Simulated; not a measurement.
Exchange energies: the exact (Fock) value of the Kohn-Sham orbitals and density-functional approximations, in hartree. Species: Hg2+ [Xe] 4f14 5d10; Rf3+ [Rn] 5f14 7s1; Cu+ [Ar] 3d10; Mc [Rn] 5f14 6d10 7s2 7p3; Ga+ [Ar] 3d10 4s2. All-electron calculation, non-relativistic Kohn-Sham, exchange-only LDA, spin-polarised, spherical densities, point nucleus. Program: a radial shooting solver on a logarithmic mesh with Libxc functionals. Every spin shell is full or empty, so the densities are truly spherical. Functionals are evaluated on that one density, not self-consistently.

functional      Hg2+      Rf3+       Cu+        Mc       Ga+
exact       -344.573  -527.100  -65.3269  -620.246  -73.0515
LDA          -331.52   -509.46   -61.617   -600.08   -68.950
revPBE       -343.72   -525.86   -65.477   -618.41   -73.120
PW91         -344.76   -527.42   -65.614   -620.24   -73.285
PW86         -343.25   -524.73   -65.721   -616.93   -73.375
OPTX         -351.17   -538.84   -66.029   -634.32   -73.789
WC           -342.46   -524.31   -64.895   -616.75   -72.507
SOGGA        -338.40   -518.70   -63.795   -610.41   -71.303
B86b         -344.61   -527.11   -65.664   -619.85   -73.334
APBE         -345.45   -528.24   -65.926   -621.13   -73.618
revTPSS      -341.51   -522.57   -65.107   -614.67   -72.691
Tao-Mo       -341.73   -522.87   -65.211   -615.00   -72.807
TASK         -338.35   -518.56   -63.736   -610.28   -71.278

Timing: 5 timed runs behind this needed 0.25 to 0.54 s of wall time each (median 0.39 s), on one thread (processor not recorded).
